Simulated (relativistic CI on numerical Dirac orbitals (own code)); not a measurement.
Electric-dipole transitions in No⁷⁴⁺

Calculated at this level of theory: Dirac-Coulomb-Breit CI, orbitals from a KLI potential per configuration, a model potential for QED, unscaled Slater integrals (own radial code, finite nucleus).

CI space (outside the closed core [Ne]): 3s2 3p6 3d10, 3s2 3p6 3d9 4s, 3s2 3p6 3d9 4p, 3s2 3p6 3d9 4d, 3s2 3p5 3d10 4s, 3s2 3p6 3d9 4f, 3s2 3p6 3d8 4s2, 3s2 3p5 3d10 4p, 3s2 3p6 3d8 4s 4p, 3s2 3p5 3d10 4d, 3s2 3p6 3d9 5s, 3s2 3p6 3d8 4s 4d, 3s2 3p6 3d8 4p2, 3s2 3p5 3d10 4f, 3s2 3p5 3d9 4s2, 3s 3p6 3d10 4s. Levels of other configurations are missing.

| λ vac (nm) | Lower | Upper | A (s⁻¹) | gf | Branching (%) |
| --- | --- | --- | --- | --- | --- |
| 0.23107 | 3s2 3p6 3d10 1S_0 [1] | 3s2 3p5 3d10 4d 1P°_1 [70] | 5.61e+14 | 1.35e+00 | 98.7 |
| 0.24580 | 3s2 3p6 3d10 1S_0 [1] | 3s2 3p6 3d9 4f 1P°_1 [60] | 1.70e+15 | 4.62e+00 | 99.9 |
| 0.25950 | 3s2 3p6 3d10 1S_0 [1] | 3s2 3p6 3d9 4f 1P°_1 [51] | 1.31e+15 | 3.96e+00 | 100.0 |
| 0.29037 | 3s2 3p6 3d9 4s 3D_3 [2] | 3s2 3p5 3d9 4s2 3F°_4 [166] | 9.22e+13 | 1.05e+00 | 95.7 |
| 0.70482 | 3s2 3p6 3d9 4p 3F°_4 [10] | 3s2 3p6 3d9 5s 3D_3 [80] | 3.39e+13 | 1.77e+00 | 50.2 |
| 1.3615 | 3s2 3p6 3d9 4p 3F°_3 [5] | 3s2 3p5 3d10 4p 3D_2 [24] | 7.53e+12 | 1.05e+00 | 79.8 |
| 1.3638 | 3s2 3p6 3d9 4s 3D_3 [2] | 3s2 3p5 3d10 4s 3P°_2 [14] | 7.12e+12 | 9.93e-01 | 87.5 |
| 1.4995 | 3s2 3p6 3d9 4p 3P°_2 [4] | 3s2 3p6 3d9 4d 3F_3 [19] | 4.90e+12 | 1.16e+00 | 43.5 |
| 1.5019 | 3s2 3p6 3d9 4p 3F°_3 [5] | 3s2 3p6 3d9 4d 3F_3 [19] | 6.28e+12 | 1.49e+00 | 55.8 |
| 1.5098 | 3s2 3p6 3d9 4p 3P°_2 [4] | 3s2 3p6 3d9 4d 3D_2 [18] | 7.91e+12 | 1.35e+00 | 83.8 |
| 1.5123 | 3s2 3p6 3d9 4p 3F°_2 [8] | 3s2 3p6 3d9 4d 3G_3 [32] | 1.10e+13 | 2.63e+00 | 99.4 |
| 1.5140 | 3s2 3p6 3d9 4p 3F°_3 [5] | 3s2 3p6 3d9 4d 3G_4 [17] | 1.09e+13 | 3.36e+00 | 99.4 |
| 1.6287 | 3s2 3p6 3d9 4s 3D_3 [2] | 3s2 3p6 3d9 4p 3D°_3 [13] | 5.25e+12 | 1.46e+00 | 56.3 |
| 1.6357 | 3s2 3p6 3d9 4s 1D_2 [3] | 3s2 3p6 3d9 4p 3D°_3 [13] | 4.08e+12 | 1.15e+00 | 43.7 |
| 1.6455 | 3s2 3p6 3d9 4s 1D_2 [3] | 3s2 3p6 3d9 4p 1P°_1 [12] | 7.83e+12 | 9.54e-01 | 9.4 |
| 1.6458 | 3s2 3p6 3d9 4s 3D_2 [7] | 3s2 3p6 3d9 4p 3F°_3 [21] | 9.13e+12 | 2.59e+00 | 100.0 |
| 1.6467 | 3s2 3p6 3d9 4s 3D_3 [2] | 3s2 3p6 3d9 4p 3F°_4 [10] | 9.08e+12 | 3.32e+00 | 100.0 |
| 1.6489 | 3s2 3p5 3d10 4s 3P°_2 [14] | 3s2 3p5 3d10 4p 3D_3 [53] | 9.16e+12 | 2.61e+00 | 57.5 |
| 1.6493 | 3s2 3p6 3d9 4s 1D_2 [3] | 3s2 3p6 3d9 4p 1D°_2 [11] | 6.86e+12 | 1.40e+00 | 82.3 |
| 3.5080 | 3s2 3p6 3d9 4p 3F°_4 [10] | 3s2 3p6 3d9 4d 3G_5 [27] | 1.17e+12 | 2.38e+00 | 99.5 |

Terms are leading LS components. Brackets give the number of a level in order of energy, since labels repeat. The list gives strong lines, with weight on those to low levels, without lines whose two gauges differ by over a factor of 2.5, among the lowest 200 of 455 levels, so that lines to higher ones, which can be the strongest, are missing. Levels whose partners in the same complex of configurations lie outside the list can be far off, and so can their lines. Rates are taken at the computed energies, electric ones in the length gauge.

At this charge energies of transitions that change n are usually good to better than 1 %, and those within a shell (Δn = 0) to a few per cent.

LS names give the leading component of a level, which can be under half, so a name can repeat, a term be missing and a line seem to break the LS rules.

Run time: the run behind this needed 0.67 s (wall time) on one thread (processor not recorded).
